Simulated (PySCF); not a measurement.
Cm⁷⁹⁺: fine-structure interval

Cm⁷⁹⁺ [Ne] 3s2 3p5 [3p1/2^2 3p3/2^3, M_J = 3/2] → Cm⁷⁹⁺ [Ne] 3s2 3p5 [3p1/2^1 3p3/2^4, M_J = 1/2], as a difference of total energies. All numbers are calculated (PySCF 2.14, the two-component X2C-1e Hamiltonian, in an uncontracted even-tempered set (17 s from 32 bohr⁻², ratio 2.4; 15 p from 42 bohr⁻², ratio 2.4; 4 d from 140 bohr⁻², ratio 2.6; 4 f from 220 bohr⁻², ratio 2.6)). Correlated levels: 1s2 frozen; the 50 highest virtual spinors dropped. "Screened" scales the spin-orbit matrix elements by Boettger's factors to mimic the two-electron term; Breit and QED terms are absent.

```tsv
method	fine-structure interval (cm⁻¹)
GHF (screened spin-orbit)	10330000
GMP2 (screened spin-orbit)	10328000
GHF (bare spin-orbit)	10601000
```
